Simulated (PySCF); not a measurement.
Highest orbital energy against ionisation energy along group 16

Calculated with PySCF 2.14, no spin-orbit coupling. Each cell gives −ε(HOMO) / ΔSCF in eV; NIST values include spin-orbit coupling, (s) semi-empirical, (t) theoretical.

| species | UHF | LDA | PBE | PBE0 | r2SCAN | NIST (lowest levels) |
| --- | --- | --- | --- | --- | --- | --- |
| O²⁺ (aug-cc-pVTZ, non-relativistic) | 55.757 / 54.584 | 44.961 / 55.387 | 45.045 / 55.238 | 47.877 / 55.275 | 46.104 / 55.576 | 54.936 (s) |
| S²⁺ (aug-cc-pV(T+d)Z, non-relativistic) | 34.721 / 34.156 | 28.857 / 34.876 | 28.956 / 34.834 | 30.581 / 34.876 | 29.484 / 35.030 | 34.86 ± 0.04 (s) |
| Se²⁺ (aug-cc-pVTZ-PP with ECP10MDF, ECP) | 31.442 / 30.996 | 26.224 / 31.643 | 26.201 / 31.467 | 27.702 / 31.554 | 26.761 / 31.783 | 31.697 ± 0.019 |
| Te²⁺ (aug-cc-pVTZ-PP with ECP28MDF, ECP) | 27.342 / 26.971 | 23.057 / 27.714 | 22.977 / 27.495 | 24.262 / 27.564 | 23.422 / 27.708 | 27.84 ± 0.04 |
| Po²⁺ (aug-cc-pVTZ-PP with ECP60MDF, ECP) | 25.944 / 25.601 | 21.934 / 26.366 | 21.812 / 26.119 | 23.037 / 26.185 | 22.222 / 26.274 | 27.3 ± 0.7 (s) |

Problem. How far is −ε(HOMO) from ΔSCF on average for each method, and why?

Solution. UHF 0.58 eV; LDA -6.19 eV; PBE -6.03 eV; PBE0 -4.40 eV; r2SCAN -5.68 eV. Hartree-Fock orbital energies lack relaxation and so exceed the ΔSCF value; semilocal functionals have convex E(N) from self-interaction, so their HOMO lies far too high; exact exchange moves hybrids part of the way back.
